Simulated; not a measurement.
Values are calculated unless marked as measured or tabulated.
All-electron atom: the protactinium ion Pa+ in [Rn] 5f2 7s2.

Code: a radial shooting solver on a logarithmic mesh with Libxc functionals. Model: scalar-relativistic Kohn-Sham, PBE, spin-unpolarised, spherical densities, finite nucleus; Fermi nuclear charge, rms radius 5.6995 fm.

Energy parts (eV):
| part | energy |
|---|---|
| total | -739888.20 |
| kinetic | 865188.90 |
| electron-nucleus | -1867909.37 |
| Hartree | 275411.00 |
| exchange-correlation | -12578.73 |

Orbitals (lengths in bohr, moments of r in powers of bohr; <r^-3> diverges for s and p1/2; r(90%) holds 90 % of the orbital's charge):
| orbital | occ. | eigenvalue (eV) | <1/r> | <r^-3> | r(90%) | <r^4> |
|---|---|---|---|---|---|---|
| 1s | 2 | -112895.8 | 120.2 | - | 0.0257 | 2.077e-07 |
| 2s | 2 | -21028.92 | 28.33 | - | 0.0910 | 0.00002860 |
| 2p | 6 | -17548.88 | 23.82 | 45340 | 0.0885 | 0.00002573 |
| 3s | 2 | -5294.604 | 10.46 | - | 0.221 | 0.001010 |
| 3p | 6 | -4325.157 | 9.182 | 10950 | 0.231 | 0.001194 |
| 3d | 10 | -3466.814 | 8.530 | 1229 | 0.217 | 0.0009209 |
| 4s | 2 | -1344.301 | 4.558 | - | 0.466 | 0.02055 |
| 4p | 6 | -1027.277 | 4.023 | 2860 | 0.506 | 0.02840 |
| 4d | 10 | -702.3643 | 3.633 | 291.8 | 0.539 | 0.03591 |
| 4f | 14 | -356.1942 | 3.287 | 64.74 | 0.562 | 0.04253 |
| 5s | 2 | -301.4717 | 2.044 | - | 0.963 | 0.3796 |
| 5p | 6 | -204.2051 | 1.765 | 664.1 | 1.09 | 0.6264 |
| 5d | 10 | -100.4039 | 1.457 | 54.61 | 1.32 | 1.324 |
| 5f | 2 | -9.5274 | 0.8688 | 4.782 | 2.54 | 20.92 |
| 6s | 2 | -52.8963 | 0.8718 | - | 2.14 | 9.211 |
| 6p | 6 | -29.5758 | 0.6971 | 107.5 | 2.66 | 21.95 |
| 7s | 2 | -9.7325 | 0.3335 | - | 5.38 | 362.1 |

The highest occupied level is 5f at -9.527 eV. The density falls to 0.001 e/bohr^3 at r = 5.03 bohr. For comparison, the ionisation energy in NIST's Atomic Spectra Database is 11.9 eV (semi-empirical). In exact Kohn-Sham theory the highest level is minus the ionisation energy, but local and semilocal functionals leave it too shallow, through self-interaction and a potential that decays too fast; potentials with the right tail come closer. Summed over all electrons, <r^2> = 85.28 bohr^2, which gives a Langevin (diamagnetic) susceptibility term of -67.5 x 10^-6 cm^3/mol. The electron density at the nucleus is 6.298e+06 e/bohr^3 (large components only).

Beside tabulated values, note that spin-unpolarised runs miss the spin-polarisation part of the exchange energy of open shells, and scalar-relativistic runs lack spin-orbit coupling.

Cost: the run behind this took 0.14 s (wall time) on one thread (processor not recorded).
